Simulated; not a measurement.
All-electron atom: the rutherfordium ion Rf1.6+ in [Hg] 5f14 6p(1/2: 2, 3/2: 3.4) 6d1 7s2 (fractional occupations, a model configuration). Calculated with a radial shooting solver on a logarithmic mesh with Libxc functionals: Dirac Kohn-Sham, PBE, spin-unpolarised, spherical densities, finite nucleus; open shells fill j = l - 1/2 first; Fermi nuclear charge, rms radius 5.95 fm (estimated from 0.836 A^(1/3) + 0.57 fm).

Radial electron density D(r) = 4 pi r^2 rho(r):

```
   r/bohr * D(r) (the largest magnitude, 207, reaches the edge; | marks zero)
0.0006577 |       *
0.0007718 |        *
0.0008986 |          *
 0.001054 |            *
 0.001228 |              *
 0.001441 |                 *
 0.001677 |                    *
 0.001968 |                        *
 0.002291 |                           *
 0.002689 |                               *
  0.00313 |                                  *
 0.003673 |                                      *
  0.00431 |                                         *
 0.005018 |                                            *
 0.005889 |                                             *
 0.006855 |                                              *
 0.008045 |                                             *
 0.009365 |                                            *
  0.01099 |                                         *
  0.01279 |                                        *
  0.01501 |                                       *
  0.01748 |                                        *
  0.02051 |                                           *
  0.02388 |                                               *
  0.02802 |                                                   *
  0.03289 |                                                      *
  0.03828 |                                                     *
  0.04493 |                                                  *
   0.0523 |                                              *
  0.06138 |                                            *
  0.07145 |                                              *
  0.08385 |                                                   *
  0.09761 |                                                      *
   0.1146 |                                                   *
   0.1334 |                                            *
   0.1565 |                                     *
   0.1836 |                                    *
   0.2138 |                                       *
   0.2509 |                                        *
   0.2921 |                                   *
   0.3428 |                         *
    0.399 |                 *
   0.4683 |               *
   0.5451 |               *
   0.6397 |              *
   0.7447 |           *
    0.874 |        *
    1.017 |      *
    1.194 |    *
    1.401 |  *
    1.631 | *
    1.914 |*
    2.228 |*
    2.615 *
    3.044 *
    3.573 *
    4.159 *
    4.881 *
    5.682 *
    6.668 *
    7.762 *
```

D(r) has 5 maxima, at r = 0.00680, 0.0348, 0.0992, 0.239, 0.545 bohr, and minima at 0.0151, 0.0614, 0.172, 0.487 bohr, inside which lie 2.17, 10.71, 30.25, 63.89 electrons.

Timing: the run behind this took 0.24 s of wall time on one thread (processor not recorded).
